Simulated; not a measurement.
A set of 12 reactions (ligand exchange), with CCSD(T)/CBS values in kJ/mol:

| reaction | ΔE |
| --- | --- |
| `C=C(C)B(C)F` + `[NH2][AlH2]` → `CB(F)[NH][AlH2]` + `C=CC` | -102.7 |
| `O[SiH2]C#[C][GeH3]` + `OC(F)(F)F` → `FC(F)(F)[O][GeH3]` + `C#C[SiH2]O` | -14.2 |
| `BN([SiH2][SiH3])[SiH2]Cl` + `O[CH2][GeH3]` → `BO[CH2][GeH3]` + `[SiH3][SiH2]N[SiH2]Cl` | -27.5 |
| `[CH3][Al]([NH2])[Cl]` + H₂S → `[CH3][Al]([NH2])[SH]` + HCl | 56.4 |
| `BC[SiH2]N=C=C` + HCl → `BC[SiH2]Cl` + `C=C=N` | -31.2 |
| `C[Si](O)(O)[SiH3]` + `O[SiH3]` → `O[Si](O)([SiH3])O[SiH3]` + CH₄ | -143.4 |
| `O[SiH](F)[SiH2][SiH3]` + CH₃OH → `CO[SiH2][SiH](O)F` + SiH₄ | -72.6 |
| `OBC[SiH3]` + `CS[Si]O` → `CS[Si]O[SiH3]` + `CBO` | -84.8 |
| `[BH2][Al]([CH3])[CH3]` + H₂Se → `[CH3][Al]([CH3])[SeH]` + BH₃ | -164.7 |
| `CO[SiH](F)[SiH3]` + H–F → `F[SiH](F)[SiH3]` + CH₃OH | -32.7 |
| `CBF` + `FCS` → `CBSCF` + H–F | 48.9 |
| `BN([SiH2][SiH3])[SiH2]Cl` + `OC[SiH2]Cl` → `[SiH3]OC[SiH2]Cl` + `BN([SiH3])[SiH2]Cl` | -87.2 |

Isolated molecules relaxed with PBE0-D4/def2-TZVP; ΔE leaves out vibrations. CCSD(T)/CBS adds triple-zeta CCSD(T) − MP2 to the extrapolated MP2 energy (def2 sets, frozen cores). This one scheme is used for every species. DFT in def2-TZVPP. B3LYP here is the variant with VWN-RPA as its local correlation; programs differ in this. For Ge, Se outer-core shells are correlated without core-valence functions, which leaves a few kJ/mol of doubt a bond. Scalar relativity is left out up to krypton. Each species was taken in one conformer, which may not be the lowest. Close contacts that the SMILES don't draw, and that count in the energies: Al···F 2.01 Å in `CB(F)[NH][AlH2]`.

**Question.** Give the mean, mean absolute and largest difference (level minus CCSD(T)/CBS, kJ/mol) for: PBE-D4, PBE0-D4, B3LYP-D4, ωB97X-V, ωB97M-V, B2PLYP, PBE0, B3LYP, HF/def2-TZVPP, MP2/def2-TZVPP, SCS-MP2/def2-TZVPP, HF/def2-QZVPP, MP2/def2-QZVPP, HF/CBS(def2). (Estimate.)

**Answer.** The calculation gave: 
| level | mean | mean absolute | largest |
| --- | --- | --- | --- |
| PBE-D4 | 7.2 | 9.6 | 28.7 |
| PBE0-D4 | 5.1 | 6.3 | 20.5 |
| B3LYP-D4 | 0.1 | 4.5 | 10.1 |
| ωB97X-V | 0.9 | 3.5 | 10.9 |
| ωB97M-V | 0.0 | 3.0 | 10.2 |
| B2PLYP | -1.4 | 4.7 | 12.6 |
| PBE0 | 4.9 | 7.4 | 16.7 |
| B3LYP | -0.2 | 6.2 | 19.0 |
| HF/def2-TZVPP | -6.7 | 14.6 | 33.5 |
| MP2/def2-TZVPP | -1.5 | 3.9 | -10.9 |
| SCS-MP2/def2-TZVPP | -2.6 | 5.0 | -14.6 |
| HF/def2-QZVPP | -7.4 | 15.3 | 34.3 |
| MP2/def2-QZVPP | -2.1 | 3.9 | -12.3 |
| HF/CBS(def2) | -7.5 | 15.4 | 34.4 |

The largest T1 diagnostic in the set is 0.015, for `C=C=N` (customary mark 0.02).

CCSD(T)/CBS is a level of theory with its own doubt, and the functionals carry their triple-zeta basis error, so these figures describe this set and don't rank the functionals.

Wall times of runs on species here (2 to 15 atoms): PBE-D4/def2-TZVPP single point (44 runs), 0.2 to 5.5 s each on 2 to 4 threads, plus one NVIDIA H100 GPU for 4 of the runs; B97M-V/def2-TZVPP single point (35 runs), 0.45 to 16 s each on 2 to 4 threads; MP2/def2-QZVPP single point (31 runs), 4.3 to 44 s each on 2 to 4 threads, plus one NVIDIA H100 GPU for 4 of the runs; PBE0-D4/def2-TZVP vibrational analysis (35 runs), 1.2 s to 6.3 min each on 2 to 4 threads. They ran on various AMD EPYC, Arm Neoverse and Intel Xeon processors (where recorded). Some hosts and some GPUs were shared with other jobs. The program was a development build.
